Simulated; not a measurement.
Minus the highest occupied eigenvalue as an estimate of the ionisation energy, Ba40+ to Ba55+. The LB94 potential has the -1/r tail that LDA and GGA lack but no energy functional. Method: scalar-relativistic Kohn-Sham, LB94 model potential, spin-polarised, spherical densities, finite nucleus; open shells are filled with parallel spins first (spin-orbit coupling, left out, can overturn this in heavy ions); Fermi nuclear charge, rms radius 4.8378 fm; computed with a radial shooting solver on a logarithmic mesh with Libxc functionals.

| species | configuration | HOMO | -e(HOMO) (eV) | <r> (bohr) | IE, NIST (eV) | kind |
|---|---|---|---|---|---|---|
| Ba40+ | [Ne] 3s2 3p4 | 3p down | 3014.9 | 0.258 | 2994 | theory |
| Ba41+ | [Ne] 3s2 3p3 | 3p up | 3117.2 | 0.256 | 3081 | theory |
| Ba42+ | [Ne] 3s2 3p2 | 3p up | 3207.2 | 0.254 | 3266 | theory |
| Ba43+ | [Ne] 3s2 3p1 | 3p up | 3297.7 | 0.252 | 3363 | theory |
| Ba44+ | [Ne] 3s2 | 3s | 3563.0 | 0.259 | 3546 | theory |
| Ba45+ | [Ne] 3s1 | 3s up | 3656.4 | 0.258 | 3640 | theory |
| Ba46+ | [Ne] | 2p | 8418.9 | 0.0941 | 8326 | theory |
| Ba47+ | [He] 2s2 2p5 | 2p down | 8659.8 | 0.0933 | 8565 | theory |
| Ba48+ | [He] 2s2 2p4 | 2p down | 8899.7 | 0.0925 | 8831 | theory |
| Ba49+ | [He] 2s2 2p3 | 2p up | 9201.5 | 0.0917 | 9077 | theory |
| Ba50+ | [He] 2s2 2p2 | 2p up | 9451.7 | 0.0910 | 9739 | theory |
| Ba51+ | [He] 2s2 2p1 | 2p up | 9700.7 | 0.0903 | 10023 | theory |
| Ba52+ | [He] 2s2 | 2s | 10385.6 | 0.104 | 10376 | theory |
| Ba53+ | [He] 2s1 | 2s up | 10621.7 | 0.103 | 10616.4 | theory |
| Ba54+ | [He] | 1s | 43471 | 0.0254 | 43485.4 | theory |
| Ba55+ | 1s1 | 1s up | 44480 | 0.0252 | 44561.6 | theory |

Reference values: NIST Atomic Spectra Database (exp. = measured, semi-emp. = semi-empirical, theory = theoretical value adopted there). Open shells are spherical and high-spin; term and fine-structure splittings are not resolved. Spin-orbit splitting is averaged out at the scalar-relativistic level.

Cost: 16 timed runs behind this needed 0.02 to 0.11 s of wall time each (median 0.07 s), on one thread (processor not recorded).
